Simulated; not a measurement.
`PBSP` + `NCS` → `NCSP` + `PBS`  (ligand exchange at a P–S bond)

Computed with an electronic-structure code on PBE0-D4/def2-TZVP structures; ΔE is electronic, products minus reactants. CCSD(T)/CBS is the MP2 limit (def2-TZVPP, def2-QZVPP) plus CCSD(T) − MP2 in def2-TZVPP, frozen cores. Functionals use def2-TZVPP. One conformer a species, not always the lowest.

```csv
level,ΔE (kcal/mol)
r2SCAN-D4,-7.3
MP2/CBS(def2),-5.9
```

**Question.** What does CCSD(T)/CBS give? (Estimate.)

**Answer.** The calculation gave: -5.6 kcal/mol. The listed levels differ from it by -1.7, -0.3 kcal/mol.

Largest T1 diagnostic among the species: 0.016.

Leaving LDA and LC-ωPBE aside and taking each functional with its dispersion term where it has one, the values, not all of them listed here, spread over 1.5 kcal/mol, from r2SCAN-D4 to BHLYP-D4. LDA lies −0.9 kcal/mol from PBE without D4. In def2-TZVPP, CCSD(T) changes the Hartree–Fock value by −1.0 kcal/mol (the triples alone add −0.4 kcal/mol) and MP2 changes it by −1.3 kcal/mol.

CCSD(T)/CBS has its own doubt, a few kJ/mol and more with outer-core shells, so smaller differences from it don't rank the levels.

Wall-clock times of runs on species here (7 to 10 atoms): LC-wPBE/def2-TZVPP single point (4 runs), 1.6 to 4.5 s each; PBE0-D4/def2-TZVP vibrational analysis (4 runs), 53 s to 3.3 min each. They ran on 2 threads of various Arm Neoverse and Intel Xeon processors. The hosts were shared with other jobs. The program was a development build.
